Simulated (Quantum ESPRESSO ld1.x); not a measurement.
Values are calculated unless marked as measured or tabulated.
Problem. Species: Np11+. Configuration: [Hg] 6p2. Code: ld1.x of Quantum ESPRESSO 7.5. Model: Dirac Kohn-Sham, LDA (Slater exchange, Perdew-Zunger correlation), spin-unpolarised, spherical densities, point nucleus; open shells are shared between the two j in proportion to 2j + 1.

Spin-orbit splittings of the eigenvalues, e(l+1/2) - e(l-1/2), with zeta = 2 splitting/(2l+1) and mean radii in bohr:

shell  occ.  splitting (eV)  zeta (eV)  <r> j=l-1/2  <r> j=l+1/2
2p        6            4038       2692      0.04495      0.05532
3p        6           933.0      622.0       0.1360       0.1546
3d       10           188.2      75.26       0.1332       0.1387
4p        6           245.2      163.5       0.3125       0.3494
4d       10               ?          ?       0.3454       0.3564
4f       14           11.86      3.389       0.3441       0.3494
5p        6           60.63      40.42       0.6725       0.7475
5d       10           9.441      3.776       0.8204       0.8442
5f        0           1.619     0.4626        1.053        1.065
6p        2           16.02      10.68        1.368        1.492

Estimate the 4d splitting.

Solution. 44.97 eV (zeta = 17.99 eV).

Cost: the run behind this took 1.6 s of wall time on one thread (processor not recorded).
